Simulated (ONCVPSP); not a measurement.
## How hard is this silver ONCV potential?

Ag (Z = 47), optimised norm-conserving Vanderbilt (ONCV), made with ONCVPSP 4.0.1 (PBE, fully relativistic). Core [Ar] 3d10, reference 4s2 4p6 4d10 5s1. Waves: 4s+5s: rc 1.75 bohr, ncon 4, nbas 7, qcut 9.1 1/bohr, 3 projectors, debl 1.6 Ha; 4p: rc 1.65 bohr, ncon 3, nbas 8, qcut 6.9 1/bohr, 1 projector; 4d: rc 1.70 bohr, ncon 4, nbas 9, qcut 10.6 1/bohr, 2 projectors, debl 1.9 Ha. Local part: polynomial inside 1.20 bohr (lpopt 1, dvloc0 0 Ha). Core correction: polynomial model core, fcfact 0.45.

Open shells are filled in proportion to 2j + 1.

Problem. For each optimised wave give the share of its norm inside rc, the residual kinetic energy above qcut (Ha) and the cutoffs (Ha) for errors of 10, 1, 0.1 and 0.01 mHa per electron.

Solution.

```
               wave  norm inside rc  residual KE  10 mHa  1 mHa  0.1 mHa  0.01 mHa
                 4s           0.986      2.8e-08    16.5   23.4     28.7      32.9
                 5s           0.088      1.8e-08     7.0   20.8     27.2      32.2
      s projector 3           0.159      1.1e-07    16.7   24.7     30.5      35.0
           4p j=3/2           0.942      7.5e-06    14.5   18.2     21.0      23.8
           4p j=1/2           0.953      1.4e-05    15.1   18.7     21.7      25.7
           4d j=5/2           0.730      5.9e-09    25.1   32.3     38.5      43.8
d projector 2 j=5/2           0.078      4.3e-09    22.1   30.2     37.2      43.1
           4d j=3/2           0.743      6.1e-09    25.4   32.6     38.8      44.0
d projector 2 j=3/2           0.077      4.8e-09    22.4   30.5     37.4      43.3
```

The occupied waves need 33 Ha and 39 Ha for 1 and 0.1 mHa.

Cost: the ONCVPSP run behind this took 8.6 s (wall time) on one thread (processor not recorded).
